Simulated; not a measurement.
Task: Db XV, 91 electrons, occupied as [Xe] 4f14 5d9 5f11 6s2 6p1 (not the ground configuration). Calculated with a radial shooting solver on a logarithmic mesh with Libxc functionals: scalar-relativistic Kohn-Sham, LDA (Slater exchange, Perdew-Wang correlation), spin-polarised, spherical densities, finite nucleus; open shells are filled with parallel spins first (spin-orbit coupling, left out, can overturn this in heavy ions); Fermi nuclear charge, rms radius 5.96 fm (estimated from 0.836 A^(1/3) + 0.57 fm). Some entries of the table are withheld. Estimate them.

orbital  occ.  eigenvalue (eV)  <r> (bohr)
1s up       1        -161785.6     0.01106
1s down     1        -161785.5     0.01106
2s up       1        -32148.54     0.04637
2s down     1        -32148.13     0.04637
2p up       3        -25269.31     0.04521
2p down     3        -25268.90     0.04521
3s up       1        -8647.604      0.1203
3s down     1        -8646.662      0.1203
3p up       3        -6791.913      0.1279
3p down     3        -6790.912      0.1279
3d up       5        -5502.996      0.1173
3d down     5        -5502.059      0.1173
4s up       1        -2563.104      0.2573
4s down     1        -2562.200      0.2573
4p up       3        -1960.106      0.2835
4p down     3        -1959.237      0.2835
4d up       5        -1469.020      0.2926
4d down     5        -1468.053      0.2925
4f up       7        -988.7566      0.2801
4f down     7        -987.5990      0.2800
5s up       1        -813.0094      0.5128
5s down     1        -809.9063      0.5123
5p up       3        -613.7683      0.5834
5p down     3        -610.2058      0.5829
5d up       5              (1)      0.6578
5d down     4              (2)      0.6575
6s up       1        -318.6289       1.008
6s down     1        -315.1990       1.010
5f up       7        -271.6208      0.7819
5f down     4        -267.8295      0.7826
6p up       1        -256.7156         (3)
6p down     0        -253.6319         (4)

Result: 
(1) 5d up eigenvalue (eV): -437.8176
(2) 5d down eigenvalue (eV): -434.0531
(3) 6p up <r> (bohr): 1.165
(4) 6p down <r> (bohr): 1.169

The calculation behind this took 0.31 s on one thread (processor not recorded).
